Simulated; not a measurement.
Species: Al+. Configuration: [He] 2s2 2p5 3s2 4s1 (not the ground configuration).

Calculated with a radial shooting solver on a logarithmic mesh with Libxc functionals: non-relativistic Kohn-Sham, HCTH/407, spin-unpolarised, spherical densities, point nucleus.

Energy parts (eV):
| part | energy |
|---|---|
| total | -6503.569 |
| kinetic | 6489.541 |
| electron-nucleus | -15221.360 |
| Hartree | 2702.105 |
| exchange-correlation | -473.855 |

Orbitals (lengths in bohr, moments of r in powers of bohr; r(90%) holds 90 % of the orbital's charge):
[
 {"orbital": "1s", "occ.": "2", "eigenvalue (eV)": "-1548.248", "<1/r>": "12.57", "r(90%)": "0.215"},
 {"orbital": "2s", "occ.": "2", "eigenvalue (eV)": "-140.7566", "<1/r>": "2.406", "r(90%)": "0.953"},
 {"orbital": "2p", "occ.": "5", "eigenvalue (eV)": "-103.5127", "<1/r>": "2.303", "r(90%)": "0.952"},
 {"orbital": "3s", "occ.": "2", "eigenvalue (eV)": "-21.9447", "<1/r>": "0.6593", "r(90%)": "3.07"},
 {"orbital": "3p", "occ.": "0", "eigenvalue (eV)": "-14.8895", "<1/r>": "0.5681", "r(90%)": "3.60"},
 {"orbital": "3d", "occ.": "0", "eigenvalue (eV)": "-6.3268", "<1/r>": "0.3653", "r(90%)": "5.53"},
 {"orbital": "4s", "occ.": "1", "eigenvalue (eV)": "-6.1872", "<1/r>": "0.2479", "r(90%)": "7.76"}
]

The highest occupied level is 4s at -6.187 eV. The configuration is held as typed, so some empty levels lie below it. The electron density at the nucleus is 1410 e/bohr^3.

Timing: the run behind this needed 0.08 s of wall time on one thread (processor not recorded).
